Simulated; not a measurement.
Final energies of SeCl (Cl[Se]) in kcal/mol relative to the state "doublet", each level at its own relaxed geometry (unnamed code in def2-TZVP; the program runs unrestricted). A few starts can't show that the lowest structure is among them.

The multiplicity alone is fixed; the levels may sit in different spatial states of the open shells.

The structure taken as zero, at PBE0/def2-TZVP:

```xyz
2

Se    -0.6163    -0.6394    -0.5786
Cl     0.6163     0.6394     0.5786
```
Charge 0, spin multiplicity 2.

```csv
state,ends at PBE0 as,PBE,r2SCAN,B3LYP (VWN5),PBE0
doublet,bonds of the start (C∞v),0.0,0.0,0.0,0.0
quartet,bonds of the start (C∞v),31.8,31.8,33.3,(withheld)
```

Q: Estimate the withheld PBE0 energies.

A: 
- quartet, PBE0: 35.0
